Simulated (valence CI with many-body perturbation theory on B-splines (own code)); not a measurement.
**Questions on Cf¹⁶⁺**

Computed by relativistic CI+MBPT: four valence electrons over a frozen Dirac-Fock core [Xe] 4f14 5d10, a basis of 8 s, 8 p, 9 d, 9 f, 6 g, 3 h, 2 i functions for each j, with the one-electron correlation potential Σ1 (screened to all orders), the two-electron term Σ2, the three-electron term Σ3, Breit, model QED; selected single and double excitations, second order for the rest, scaled by the run's own slope (own B-spline code, finite nucleus).

No measured levels were compared; by estimate terms of the open shell hold to a few per cent of their energy, and close levels can change places; configurations with another count of f electrons can be misplaced by thousands of cm⁻¹. Core correlation moves these levels by up to 22000 cm⁻¹, and in measured spectra 5 to 20 % of such shifts remained as error; rates that hang on mixing are uncertain with them.

Levels are named by their leading jj configuration (3d3/2^4 stands for four electrons in 3d with j = 3/2), which in mixed levels can hold well under half, so a name can repeat and another be missing.

Rates and lifetimes use the calculated energies. Strong lines usually hold to 10 to 20 %, long lifetimes can be off by a factor of two.

Task: What is the ground level?

Result: (5f5/2 6s^2 6p1/2) J=3, composition 71 % 5f6s²6p ³G + 20 % 5f6s²6p ¹F + 7 % 5f6s²6p ³F, g = 0.828.

Task: What is the ionisation energy?

Result: 301.12 eV; NIST lists 310 ± 15 eV (theoretical).

Task: How well does LS coupling describe the low levels?

Result: Among the lowest 20 levels the leading LS term, summed over configurations, holds 68 % on average. For single configurations the figures are 64 % in LS and 81 % in jj coupling. Terms mix most in the J = 4 level at 2.795 eV, where the leading one holds 33 %.

Task: Name the longest-lived excited levels whose lifetime is computed, and their main decay.

Result: (5f5/2 6s^2 6p1/2) J=2 at 0.591 eV lives 11.8 s, mostly by M1 to (5f5/2 6s^2 6p1/2) J=3; (5f5/2^2 6s^2) J=4 at 0.877 eV lives 6.90 s, mostly by M1 to (5f5/2 6s^2 6p1/2) J=3; (5f5/2^2 6s^2) J=0 at 5.873 eV lives 384 ms, mostly by E2 to (5f5/2 6s^2 6p1/2) J=2. The lifetime of (6s^2 6p1/2^2) J=0 is too uncertain to give, and may be longer.

Task: Where does the other parity begin?

Result: At (5f5/2^2 6s 6p1/2) J=4, 26.104 eV.

Task: Among levels below 33.533 eV, which E1 lines absorb most strongly from the ground level?

Result: to (5f5/2 6s 6p1/2^2) J=2 at 43.16 nm, f = 0.0239; to (5f5/2 6s 6p1/2^2) J=3 at 43.51 nm, f = 0.0218; to (5f5/2^2 6s 6p1/2) J=2 at 41.91 nm, f = 0.0155.

Run time: the calculation behind this needed 7.5 min of wall time on one thread of Intel Xeon at 2.3 GHz. The host was shared with other jobs, which can slow a run.
